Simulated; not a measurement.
Species: Si29H32(Br)4 nanodot, groups spread as far apart as possible, charge 0, multiplicity 1, gas phase. Level: PBE-D3(BJ)/def2-SVP. The geometry has D2d symmetry (within 0.05 Å) and had no frequency check at the DFT level, so a distortion to lower symmetry isn't ruled out. 1 Ha = 27.2114 eV.

```tsv
state (all at the geometry of the parent)	total energy (Ha)
parent, N electrons	-18702.22922
N − 1 electrons	-18701.95182
N + 1 electrons	-18702.28592
```

The Kohn–Sham HOMO–LUMO gap of the parent is 3.46 eV, and the atom farthest from the centroid lies 5.8 Å from it.

Work out the vertical ionisation energy, the vertical electron affinity and the fundamental gap. Read what the fundamental gap exceeds the Kohn–Sham gap by as a charging energy e²/C, and give C and the radius of a conducting sphere of that capacitance.

IE = E(N − 1) − E(N) = 0.27740 Ha = 7.55 eV. EA = E(N) − E(N + 1) = 0.05670 Ha = 1.54 eV. Both are measured against an electron at rest far away. Fundamental gap IE − EA = 6.01 eV. The basis has no diffuse functions, which puts the anion too high, so the affinity is too small and the gap too large. Charging energy U = 6.01 − 3.46 = 2.55 eV. C = e²/U = 0.1602 aF·eV / 2.55 eV = 0.063 aF. A sphere has C = 4πε₀R, so R = 14.40 eV·Å / U = 5.6 Å, against 5.8 Å to the farthest nucleus. The reading is a model: it holds as far as a semilocal functional adds the electron as a classical charge, and a dielectric around the species lowers U.
